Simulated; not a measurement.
This geometry of CH6BClO (10 atoms, charge 0, multiplicity 1) is a first-order saddle point.

The calculation used RKS B3LYP-D4/6-31G*.

```xyz
10
Properties=species:S:1:pos:R:3
B 0.033 -0.364 0.148
C 0.013 -0.020 1.905
H -0.887 -0.170 2.518
H 0.912 -0.275 2.475
H 0.050 1.056 1.711
Cl 1.643 0.120 -0.536
H -0.929 0.145 -0.342
O -0.100 -1.925 0.233
H -0.977 -2.187 -0.094
H -0.169 -1.248 1.283
```

**Question.** Which two structures does it join? (They come from a converged band through this point; their orientation in space is the band's.)

**Answer.** Bonds broken: B1–C2, O8–H10. Bonds formed: C2–H10. CH6BClO becomes BClH2O + CH4.

Image 0:

```xyz
10
Properties=species:S:1:pos:R:3
B 0.033 -0.145 0.300
C 0.044 0.232 1.844
H -0.889 -0.040 2.360
H 0.888 -0.212 2.390
H 0.148 1.319 1.949
Cl 1.612 0.113 -0.598
H -0.931 0.136 -0.361
O -0.138 -1.918 0.303
H -0.993 -2.127 -0.110
H -0.184 -2.224 1.226
```

Image 8:

```xyz
10
Properties=species:S:1:pos:R:3
B -0.034 -0.581 -0.870
C 0.046 -0.097 2.646
H -0.974 -0.015 3.033
H 0.755 -0.037 3.475
H 0.238 0.722 1.947
Cl 1.590 0.021 -1.220
H -0.957 0.172 -0.949
O -0.162 -1.882 -0.535
H -1.084 -2.117 -0.355
H 0.171 -1.053 2.131
```

**Question.** How far does it lie above each of them?

**Answer.** 1.26 eV above the first and 2.60 eV above the second. This is the barrier of this one path; another mechanism may lie lower. The orbitals stay closed-shell, which can raise the energy where a bond breaks towards radicals; this wasn't checked here.

The run took 5.9 min on 1 thread of Intel(R) Xeon(R) CPU @ 2.60GHz (Ice Lake), on a shared host, peak memory 0.17 GiB.
